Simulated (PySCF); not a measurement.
Al(F)3(OH2) (AlF3H2O), SMILES O.[F][Al]([F])[F] (of its parts, which are bonded in the computed structure), neutral, multiplicity 1.

Coordinates come from a PBE-D3(BJ)/def2-SVP optimisation.

All values below come from TDDFT-LC-ωPBE/def2-SVPD (PySCF).

Vertical excitations.  State labels are in the subgroup Cs.

| state | symmetry | energy (eV) | λ (nm) | f | main pairs |
|---|---|---|---|---|---|
| S1 | A" | 9.52 | 130 | 0.000 | HOMO→LUMO 69 % |
| S2 | A' | 9.58 | 129 | 0.076 | HOMO−1→LUMO 51 %, HOMO−3→LUMO 23 % |
| S3 | A" | 9.88 | 125 | 0.010 | HOMO−2→LUMO 68 % |
| S4 | A' | 10.08 | 123 | 0.086 | HOMO−3→LUMO 39 %, HOMO−1→LUMO 18 %, HOMO−1→LUMO+1 12 % |
| S5 | A' | 10.20 | 122 | 0.090 | HOMO−5→LUMO 70 % |
| S6 | A" | 10.24 | 121 | 0.097 | HOMO−4→LUMO 57 % |
| S7 | A' | 10.66 | 116 | 0.132 | HOMO−8→LUMO 22 %, HOMO−6→LUMO 18 %, HOMO−3→LUMO+1 14 %, HOMO−9→LUMO 10 % |
| S8 | A" | 10.97 | 113 | 0.020 | HOMO→LUMO+1 38 %, HOMO−7→LUMO 19 %, HOMO→LUMO+4 13 %, HOMO→LUMO 9 % |
| S9 | A" | 11.11 | 112 | 0.004 | HOMO−7→LUMO 48 %, HOMO→LUMO+1 9 % |
| S10 | A' | 11.14 | 111 | 0.018 | HOMO−6→LUMO 40 %, HOMO−6→LUMO+1 8 %, HOMO−9→LUMO 7 % |
| T1 | A' | 9.12 | 136 | 0 | HOMO−1→LUMO 34 %, HOMO−3→LUMO 30 %, HOMO−8→LUMO 6 %, HOMO−9→LUMO 6 % |
| T2 | A" | 9.29 | 134 | 0 | HOMO→LUMO 63 % |
| T3 | A" | 9.62 | 129 | 0 | HOMO−2→LUMO 63 % |
| T4 | A' | 9.68 | 128 | 0 | HOMO−1→LUMO 26 %, HOMO−3→LUMO 22 %, HOMO−1→LUMO+1 15 %, HOMO−1→LUMO+6 7 % |
Triplets are in the Tamm–Dancoff approximation, which puts them higher than full response would, so one can lie above its singlet here.
